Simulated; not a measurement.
Species: Og. Configuration: [Rn] 5f14 6d10 7s2 7p6 (a chosen configuration; the ground configuration is not known). Method: non-relativistic Kohn-Sham, PBEsol, spin-unpolarised, spherical densities, point nucleus; relativity is left out, which matters for an element this heavy; computed with a radial shooting solver on a logarithmic mesh with Libxc functionals.

Local quantities along the radius. ELF = 1/(1 + alpha^2) is the electron localisation function; alpha = (tau - tau_W)/tau_unif compares the Pauli kinetic energy density with that of the uniform gas; s = |grad rho|/(2 (3 pi^2)^(1/3) rho^(4/3)) is the reduced gradient; r v_xc is r times the local exchange-correlation potential (hartree bohr); -r V(r) is the screened charge that the Kohn-Sham potential presents (atomic units).

r (bohr)	ELF	alpha	s	r v_xc	-r V(r)
0.0005872	0.999	0.02557	0.3764	-0.07891	117.5
0.0008021	0.999	0.02737	0.3827	-0.09918	117.4
0.001105	0.999	0.03013	0.3918	-0.1265	117.1
0.001509	0.999	0.03427	0.4041	-0.1610	116.8
0.002078	0.998	0.04109	0.4220	-0.2057	116.3
0.002839	0.997	0.05241	0.4466	-0.2591	115.7
0.00391	0.995	0.07378	0.4825	-0.3227	114.8
0.005342	0.987	0.1161	0.5314	-0.3897	113.6
0.007356	0.956	0.2158	0.5973	-0.4556	112.1
0.01005	0.826	0.4586	0.6603	-0.5068	110.1
0.01384	0.499	1.002	0.6396	-0.5419	107.4
0.01891	0.340	1.392	0.4294	-0.5912	104.1
0.02604	0.526	0.9491	0.2625	-0.7254	99.78
0.03557	0.695	0.6623	0.3203	-0.8708	94.59
0.04899	0.548	0.9077	0.4051	-0.9441	88.10
0.06692	0.405	1.212	0.2759	-1.012	80.64
0.09216	0.621	0.7804	0.2438	-1.210	71.93
0.1259	0.519	0.9628	0.3694	-1.269	62.53
0.1734	0.437	1.135	0.1959	-1.349	52.38
0.2369	0.702	0.6518	0.3316	-1.534	42.60
0.3262	0.291	1.561	0.4799	-1.299	33.07
0.4492	0.623	0.7783	0.1656	-1.516	24.45
0.6137	0.589	0.8361	0.4832	-1.522	17.15
0.8452	0.367	1.315	0.3898	-1.331	11.37
1.155	0.680	0.6865	0.4888	-1.372	7.326
1.59	0.339	1.395	0.7436	-1.129	4.370
2.172	0.488	1.025	0.5396	-1.075	2.597
2.992	0.810	0.4843	0.8564	-1.036	1.511
4.087	0.617	0.7882	1.764	-0.7643	0.8526
5.628	0.125	2.651	4.348	-0.4518	0.4596
7.689	0.004	15.32	13.92	-0.2555	0.2557

On this mesh the ELF has minima near r = 0.019, 0.067, 0.15, 0.33, 0.72, 1.9 bohr, which separate the shells, and maxima near 0.036 (0.70), 0.11 (0.64), 0.24 (0.70), 0.52 (0.72), 1.2 (0.68), 3.0 (0.81).

Self-consistent cycle (total energy in hartree, residual of the potential): 1: -46318.66703, 9e+00; 2: -46322.17703, 5e+00; 3: -46322.88352, 1e+00; 4: -46322.88883, 9e-02; 5: -46322.88962, 3e-03; 6: -46322.88962, 9e-04; 7: -46322.88962, 8e-04; 8: -46322.88962, 1e-05; 9: -46322.88962, 2e-06; 10: -46322.88962, 2e-06; 11: -46322.88962, 3e-08; 12: -46322.88962, 2e-08.

The run behind this needed 0.16 s on one thread (processor not recorded).
